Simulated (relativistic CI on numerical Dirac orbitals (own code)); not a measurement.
Md⁴⁺: O4,5 absorption edge

Computed with this model: Dirac-Coulomb-Breit CI, orbitals from a KLI potential per configuration, model QED (radiative potential, 1s self-energy scaled to tabulated hydrogen-like ionisation energies), valence Slater integrals scaled by 0.7, multiplet model of core-to-valence dipole absorption; configurations [Rn] 5f11 → [Xe] 4f14 5d9 5f12 6s2 6p6; 300 K; Lorentzian 1 eV and Gaussian 0.3 eV FWHM. Energies are those of the free ion, without screening or charge transfer. The branching ratio is the share of the lower-energy edge in the whole absorption, uncertain by about 0.02 where the edges overlap. S is read from ⟨S²⟩ = S(S + 1).

Field parameters in Wybourne normalisation; cubic f-shell fields have B⁴₄ = √(5/14) B⁴₀ and B⁶₄ = −√(7/2) B⁶₀. The field is a parameter set, without covalency.

free ion: ground-state S = 1.40, centroid 145.77 eV. Peaks (eV, height): 139.0 (15), 141.2 (98), 145.5 (80), 148.0 (100), 150.0 (78).

Oh, B40 = 3530, B60 = 1940 cm⁻¹: ground-state S = 1.41, centroid 145.82 eV. Peaks (eV, height): 139.2 (16), 141.5 (99), 145.5 (79), 148.0 (100), 150.2 (75).

Oh, B40 = -7510, B60 = 440 cm⁻¹: ground-state S = 1.39, centroid 145.81 eV. Peaks (eV, height): 139.0 (15), 141.5 (100), 145.5 (79), 148.0 (99), 150.0 (77).

Strongest unbroadened transitions for Oh, B40 = 3530, B60 = 1940 cm⁻¹:

```tsv
Energy (eV)	Relative strength
139.04	11.6
141.34	15.0
141.39	23.9
141.40	65.4
141.42	99.5
142.62	18.3
142.64	12.9
145.09	49.5
145.11	15.3
145.67	12.1
145.71	70.2
145.72	24.1
148.01	29.2
148.02	100.0
148.08	22.6
150.20	16.9
150.29	22.0
150.30	79.2
```
